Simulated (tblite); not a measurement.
C₆H₆F₃O (doublet state).
Structure used (GFN2-xTB), in Å, numbered top down from 1:
```
atom  x, y, z in Å
C1    -3.0241    0.7431   -0.1264
C2    -2.1141   -0.3708    0.2119
O3    -0.8162   -0.1636    0.1214
C4     0.0909   -1.0890    0.3993
C5     1.4335   -0.8559    0.3000
C6     2.0317    0.3700   -0.1023
F7     1.2310    1.4111   -0.4203
C8     3.3603    0.5799   -0.1932
F9     4.2661   -0.3593    0.0904
F10    3.9483    1.7129   -0.5654
H11   -3.6555    1.0061    0.7250
H12   -2.4366    1.6102   -0.4154
H13   -3.6887    0.4702   -0.9489
H14   -2.4779   -1.3394    0.5271
H15   -0.2694   -2.0625    0.7158
H16    2.1131   -1.6539    0.5419
```

All values are computed: GFN2-xTB (tblite) harmonic vibrations without scaling, gas phase. Errors from tens to a few hundred cm⁻¹ against measured bands are possible. One conformer, not necessarily the lowest. Open shells enter through the occupations alone, without spin polarisation, and single modes of such species can be off by tens of per cent.

Harmonic wavenumbers (cm⁻¹): 43.3, 70.5, 94.3, 106.8, 153.9, 156.0, 192.1, 233.0, 294.1, 299.2, 363.8, 440.7, 447.9, 507.1, 511.2, 546.6, 662.7, 754.6, 804.1, 836.2, 942.6, 1006.9, 1046.2, 1091.7, 1134.6, 1200.7, 1212.0, 1241.6, 1263.2, 1363.5, 1369.1, 1398.7, 1443.6, 1468.0, 1568.0, 1672.1, 2949.9, 2976.8, 3026.4, 3050.3, 3064.5, 3137.4.

A = 3569, B = 560.2, C = 485.6 MHz; mass 151.037 u (most abundant isotopes); point group Cs, symmetry number 1; spin multiplicity 2.

**Question.** What is the zero-point energy?

**Answer.** ½Σν̃ = 23073 cm⁻¹ = 276.01 kJ/mol.

**Question.** Give the ideal-gas entropy at 298.15 K and 1 bar in the rigid-rotor, harmonic-oscillator model (classical rotation).

**Answer.** Translation 171.43, rotation 126.29, vibration 144.29, spin (R ln 2) 5.76: S = 447.8 J/(mol K).

**Question.** And Cp and H(298.15 K) − H(0)?

**Answer.** Cp = 169.06 J/(mol K), of which vibrations give 135.80 (their classical limit is 42 R = 349.2); H(298.15 K) − H(0) = 32.10 kJ/mol without the zero-point energy, 22.19 from vibrations.

**Question.** Which modes carry the vibrational entropy at 298.15 K?

**Answer.** 43.3 cm⁻¹: 21.35; 70.5 cm⁻¹: 17.32; 94.3 cm⁻¹: 14.93; 106.8 cm⁻¹: 13.92; 153.9 cm⁻¹: 10.98; 156.0 cm⁻¹: 10.87 J/(mol K); the other 36 give 54.93 together.

**Question.** Blend soft modes into free rotors: weight 1/[1 + (100 cm⁻¹/ν̃)⁴] for the oscillator and the rest for a rotor with moment μB/(μ + B), μ = h/(8π²ν), B = 10⁻⁴⁴ kg m². What vibrational entropy results?

**Answer.** 132.77 J/(mol K) in place of 144.29, which changes −T·S at 298.15 K by +3.43 kJ/mol.

**Question.** What must be added to the electronic energy to get the Gibbs energy at 298.15 K and 1 bar?

**Answer.** ZPE + [H(298.15 K) − H(0)] − T·S = 276.01 + 32.10 − 133.50 = 174.61 kJ/mol.

**Question.** How do the functions run with temperature in this model?

**Answer.** 
```json
{"T (K)": "150", "S (J/(mol K))": "352.5", "Cp (J/(mol K))": "112.9", "H − H(0) (kJ/mol)": "11.09", "G − H(0) (kJ/mol)": "-41.79", "ln q(vib)": "3.75"}
{"T (K)": "250", "S (J/(mol K))": "419.5", "Cp (J/(mol K))": "151.8", "H − H(0) (kJ/mol)": "24.38", "G − H(0) (kJ/mol)": "-80.51", "ln q(vib)": "6.94"}
{"T (K)": "400", "S (J/(mol K))": "502.2", "Cp (J/(mol K))": "202.4", "H − H(0) (kJ/mol)": "51.06", "G − H(0) (kJ/mol)": "-149.83", "ln q(vib)": "11.38"}
{"T (K)": "600", "S (J/(mol K))": "594.4", "Cp (J/(mol K))": "252.0", "H − H(0) (kJ/mol)": "96.84", "G − H(0) (kJ/mol)": "-259.78", "ln q(vib)": "16.78"}
{"T (K)": "900", "S (J/(mol K))": "705.9", "Cp (J/(mol K))": "297.0", "H − H(0) (kJ/mol)": "179.84", "G − H(0) (kJ/mol)": "-455.49", "ln q(vib)": "23.95"}
```

q(vib) and H(0) count from the zero-point level.

Hindered rotation and anharmonicity are outside this model. Other conformers, if any are populated, would add a mixing term that is left out.

Run time: the GFN2-xTB harmonic vibrations run behind this (16 atoms in its input) took 0.71 s (wall time) on one thread of Intel Xeon Platinum 8581C. The host was shared, so the time is rough.
